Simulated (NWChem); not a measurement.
```
          SMILES          formula  geometry optimised at
-  -------------  ---------------  ---------------------
A  F[B](F)[GeH3]          BGeH3F2          PBE0/def2-SVP
B   [I][ZrH2][I]           ZrH2I2    PBE-D3(BJ)/def2-SVP
C        CO[SiH]  CH4OSi, singlet          PBE0/def2-SVP
D         S[Si]S  SiH2S2, singlet          PBE0/def2-SVP
```

### Question
Rank by dipole moment, lowest first, as NWChem gives it at B3PW91/def2-SVP; def2 core potentials past Kr. Flexible species stand in one conformer each, which need not be the lowest.

### Answer
B (0.05 D), A (0.62 D), D (1.29 D), C (1.70 D)
